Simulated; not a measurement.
C2H4FNOSi, SMILES C[Si@@H](F)OC#N.

Geometry optimised at PBE0-D3(BJ)/def2-SVP. The structure was generated by enumeration; whether it is a known compound was not checked. One conformer was computed; it need not be the lowest.

Two levels are set side by side: PBE/def2-SVPD and PBE0/def2-SVPD. Energy differences of separate SCF runs at the same geometry; the states with an electron removed or added have multiplicity 2 and 2. Differences are taken from unrounded values.

| quantity | PBE |
|---|---|
| vertical ionisation energy (eV) | 10.92 |
| vertical singlet–triplet gap (eV) | 6.75 |

Problem. These are the PBE values. What does PBE0 give? (The exact figures need the calculation; the answer reports its results.)

Solution. 
```
quantity                            PBE0  PBE minus PBE0
---------------------------------  -----  --------------
vertical ionisation energy (eV)    11.35           -0.43
vertical singlet–triplet gap (eV)   6.78           -0.03
```
